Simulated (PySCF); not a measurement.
SiEt2(NHiPr)2, C10H26N2Si.
Geometry (PBE0-D3(BJ)/def2-SVP, Å), atoms numbered from 1 in this order:
```
atom  x, y, z in Å
Si1    0.0833    0.1482    0.5063
C2     0.3861    0.1396    2.3798
C3     0.5151    1.4796    3.1000
H4     1.2948   -0.4666    2.5464
H5    -0.4333   -0.4512    2.8276
H6     0.7073    1.3494    4.1774
H7     1.3347    2.0910    2.6939
H8    -0.4016    2.0849    3.0130
C9     1.7025    0.4590   -0.4157
C10    2.3503    1.8075   -0.1127
H11    1.4988    0.3702   -1.4950
H12    2.4026   -0.3615   -0.1784
H13    3.2246    1.9988   -0.7551
H14    1.6374    2.6340   -0.2613
H15    2.6979    1.8669    0.9303
N16   -1.0929    1.4045    0.2656
C17   -1.8750    1.7479   -0.9101
C18   -3.2028    0.9917   -0.9610
C19   -1.0795    1.5273   -2.1885
H20   -1.4881    1.7853    1.1179
H21   -2.1091    2.8286   -0.8539
H22   -3.0160   -0.0859   -1.0931
H23   -3.8351    1.3357   -1.7954
H24   -3.7694    1.1299   -0.0267
H25   -0.8248    0.4616   -2.3029
H26   -1.6679    1.8300   -3.0673
H27   -0.1471    2.1105   -2.1809
N28   -0.6023   -1.3579   -0.0626
C29    0.0201   -2.6398   -0.3693
C30    0.9962   -3.1084    0.7093
C31    0.6756   -2.6426   -1.7483
H32   -1.5786   -1.4537    0.1933
H33   -0.7970   -3.3817   -0.4064
H34    1.8610   -2.4285    0.7805
H35    1.3863   -4.1149    0.4903
H36    0.5067   -3.1338    1.6944
H37    1.5246   -1.9439   -1.7864
H38    1.0550   -3.6442   -2.0056
H39   -0.0483   -2.3364   -2.5178
```

Method used: PySCF 2.14.0, PBE0-D3(BJ)/def2-SVP geometry optimisation, gas phase.

Masses are those of the commonest isotopes; rigid-rotor values at the optimised geometry. The values belong to one conformer.

Problem. What are A, B and C (GHz)?

Solution. Ia = 774.60, Ib = 915.97, Ic = 1167.92 u·Å²; 505379 MHz·u·Å²/I gives 652.4, 551.7 and 432.7 MHz, that is A = 0.6524, B = 0.5517, C = 0.4327 GHz.

Problem. What kind of rotor is it?

Solution. An asymmetric top: κ = (2 × 551.7 − 652.4 − 432.7)/(652.4 − 432.7) = 0.08.

Problem. What does the inertial defect say?

Solution. Not planar: Δ = Ic − Ia − Ib = -522.65 u·Å². For a rigid frame Δ = −2 Σ m c², so Σ m c² = 261.32 u·Å² lies off the ab plane: 67.85 from hydrogen and 193.48 from heavier atoms. The atom farthest from that plane is 3.46 Å away.

Problem. Give the other two planar moments, Paa and Pbb, and the rms extents of the mass along the axes.

Solution. Paa = Σ m a² = (Ib + Ic − Ia)/2 = 654.64 and Pbb = Σ m b² = (Ia + Ic − Ib)/2 = 513.28 u·Å². With the mass M = 202.19 u, the rms extents √(P/M) along a, b and c are 1.80, 1.59, 1.14 Å.

Problem. Which types of transition are allowed, and where do some lines up to J = 4 fall?

Solution. The dipole components are |μa| = 0.02 D, |μb| = 0.28 D, |μc| = 0.89 D. The squared components, which scale the intensities, stand as 0.00 : 0.10 : 1.00 (a : b : c). Some of the stronger lines:

| type | branch | J(Ka,Kc) | MHz | lower level (cm⁻¹) |
| --- | --- | --- | --- | --- |
| c | Q | 2(2,1) ← 2(1,1) | 302 | 0.110 |
| b | Q | 2(2,0) ← 2(1,1) | 363 | 0.110 |
| b | Q | 3(2,1) ← 3(1,2) | 419 | 0.212 |
| c | Q | 4(3,2) ← 4(2,2) | 420 | 0.366 |
| b | Q | 4(2,2) ← 4(1,3) | 619 | 0.346 |
| b | Q | 3(3,1) ← 3(2,2) | 833 | 0.218 |
| b | Q | 4(3,2) ← 4(2,3) | 963 | 0.348 |
| b | R | 1(1,1) ← 0(0,0) | 1085 | 0.000 |
| b | Q | 4(2,3) ← 4(1,4) | 1138 | 0.310 |
| c | R | 2(2,0) ← 1(1,0) | 2451 | 0.040 |
| b | R | 3(0,3) ← 2(1,2) | 2731 | 0.098 |
| b | R | 3(1,2) ← 2(2,1) | 2776 | 0.120 |
| b | R | 3(1,3) ← 2(0,2) | 2785 | 0.096 |
| b | R | 3(2,2) ← 2(1,1) | 3255 | 0.110 |
| c | R | 3(2,2) ← 2(1,2) | 3613 | 0.098 |
| b | R | 4(1,4) ← 3(0,3) | 3632 | 0.189 |
| c | R | 3(3,1) ← 2(2,1) | 3786 | 0.120 |
| b | R | 3(2,1) ← 2(1,2) | 3854 | 0.098 |
| b | R | 4(2,3) ← 3(1,2) | 4065 | 0.212 |
| b | R | 4(3,2) ← 3(2,1) | 4610 | 0.226 |
| c | R | 4(2,3) ← 3(1,3) | 4757 | 0.189 |
| c | R | 4(3,2) ← 3(2,2) | 4851 | 0.218 |
| b | R | 4(4,1) ← 3(3,0) | 5055 | 0.247 |
| c | R | 4(4,0) ← 3(3,0) | 5062 | 0.247 |
| b | R | 4(2,2) ← 3(1,3) | 5300 | 0.189 |

Problem. Estimate the classical rotational partition function at 25 K, 50 K and 298.15 K.

Solution. Point group C1, symmetry number σ = 1; q = (√π/σ)·√((kT/h)³/(ABC)), k/h = 20836.6 MHz/K: 53400 at 25 K, 151000 at 50 K, 2200000 at 298.15 K.

Whether it is a minimum is left open (no frequencies). These are rigid-rotor constants of the computed structure; measured ground-state constants (B0) also hold zero-point vibration. A rigid rotor knows nothing of inversion at nitrogen or internal rotation, which can split or shift real lines. Quadrupole hyperfine structure (14N) is left out.

Time: 15 min wall, 35 min CPU; peak memory 3.0 GiB. Hardware: 2 threads of an Intel Xeon 6975P-C, on a shared host. This is the geometry optimisation.
